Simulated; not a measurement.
Someone proposes this structure and relaxes it. C2H5FSi (intended: SMILES C=C(F)[SiH3]), positions of C1 and F3 exchanged; pre-relaxed with B3LYP (VWN5)/def2-TZVP. The geometry shown is the pre-relaxed one.

```xyz
9

C     -1.4097    -0.6221     0.8531
C     -0.2763    -0.2999     0.5874
F     -1.6664     0.5590    -2.0468
Si     1.4677     0.1703     0.2388
H     -1.4522     0.2377    -1.1950
H     -2.4060    -0.9099     1.0975
H      1.9348    -0.5777    -0.9457
H      2.2803    -0.1817     1.4220
H      1.5278     1.6244    -0.0112
```
Charge 0, spin multiplicity 1.

Question: Does this structure survive relaxation with frozen-core MP2/def2-TZVP, restricted, and what comes out?

Answer: The geometry shown survives almost unchanged (RMSD 0.07 Å), but it is not the intended molecule: HF had already split off in the B3LYP pre-relaxation. After 10 MP2 energy evaluations the energy has fallen by 0.33 kcal/mol and it ends as a complex of C2H4Si + FH (closest contact C2···H5 2.2 Å), SMILES C#C[SiH3].F. The end point (Cs): minimum of the loosely bound pieces.

Final geometry:
```xyz
9

C     -1.4376    -0.6406     0.8843
C     -0.2927    -0.3105     0.6049
F     -1.5209     0.5822    -2.0374
Si     1.4416     0.1743     0.2179
H     -1.3987     0.2413    -1.1797
H     -2.4334    -0.9310     1.1350
H      1.8849    -0.5748    -0.9704
H      2.2783    -0.1654     1.3831
H      1.4784     1.6245    -0.0376
```

Another start of this set ends 9.65 kcal/mol lower at this level (the intended structure, SMILES C=C(F)[SiH3]; Cs). Distances between the pieces and their soft modes are only loosely converged. Bonds are judged by distance (1.2 times the sum of covalent radii, 1.32 for bridging hydrogen, 1.5 where pieces are held stiffly; atoms across a flat four-ring of two O, N, S or halogen bridges, and doubly bridged s-block atoms, are not joined).
